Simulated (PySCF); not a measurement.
Geometry:
```json
{"atom": "Ga1", "x (Å)": "0.152", "y (Å)": "-0.149", "z (Å)": "0.111"}
{"atom": "C2", "x (Å)": "-0.351", "y (Å)": "-0.644", "z (Å)": "1.936"}
{"atom": "H3", "x (Å)": "-0.309", "y (Å)": "-1.735", "z (Å)": "2.074"}
{"atom": "H4", "x (Å)": "-1.366", "y (Å)": "-0.296", "z (Å)": "2.173"}
{"atom": "H5", "x (Å)": "0.349", "y (Å)": "-0.193", "z (Å)": "2.658"}
{"atom": "C6", "x (Å)": "1.733", "y (Å)": "-0.583", "z (Å)": "-0.956"}
{"atom": "H7", "x (Å)": "1.629", "y (Å)": "-0.209", "z (Å)": "-1.984"}
{"atom": "H8", "x (Å)": "1.896", "y (Å)": "-1.671", "z (Å)": "-0.989"}
{"atom": "H9", "x (Å)": "2.631", "y (Å)": "-0.128", "z (Å)": "-0.509"}
{"atom": "B10", "x (Å)": "-1.314", "y (Å)": "1.147", "z (Å)": "-0.922"}
{"atom": "H11", "x (Å)": "-2.329", "y (Å)": "1.487", "z (Å)": "-0.357"}
{"atom": "H12", "x (Å)": "-1.093", "y (Å)": "1.512", "z (Å)": "-2.054"}
{"atom": "H13", "x (Å)": "-1.315", "y (Å)": "-0.141", "z (Å)": "-0.940"}
{"atom": "H14", "x (Å)": "-0.332", "y (Å)": "1.561", "z (Å)": "-0.198"}
```

Geometry: PBE0-D3(BJ)/def2-SVP; GIAO shifts from PySCF 2.14, gas phase, non-relativistic, averaged over equivalent atoms.

At B3LYP/pcSseg-1 (pcSseg-2 on Ga) (164 basis functions, 41 s wall time (37 s CPU) on 1 thread of an Intel Xeon, shared host):
```csv
atoms,δ (ppm)
Ga1,629.8
C2/C6,-4.5
H11/H12,2.58
H3/H4/H5/H7/H8/H9,0.26
H13/H14,0.25
B10,-19.8
```

References, each an isolated molecule treated in the same way: 71Ga (1798.95 ppm) against [Ga(H2O)6]3+; 13C (179.24 ppm), 1H (31.38 ppm) vs TMS; 11B (97.83 ppm) against BF3·OEt2.

Predict the values at PBE/pcSseg-1 (pcSseg-2 on Ga) on the same geometry.

Results:


```tsv
atoms	δ at PBE/pcSseg-1 (pcSseg-2 on Ga)	change
Ga1	635.3	+5.5
C2/C6	-2.9	+1.6
H11/H12	2.76	+0.18
H3/H4/H5/H7/H8/H9	0.32	+0.06
H13/H14	0.43	+0.18
B10	-22.3	-2.5
```

Referencing at the same level of theory: 71Ga (σ = 1747.17 ppm) vs [Ga(H2O)6]3+; 13C (σ = 180.03 ppm), 1H (σ = 31.20 ppm) against TMS; BF3·OEt2 for 11B (σ = 94.77 ppm).

The largest change is at Ga1 (Ga bonded to 2 C, B, 2 H). Cost: 164 basis functions, 64 s wall time on 1 thread of an Intel Xeon, shared host.

Relativistic effects, spin–orbit coupling among them, are left out; they matter for Ga and for the light atoms bonded to it.
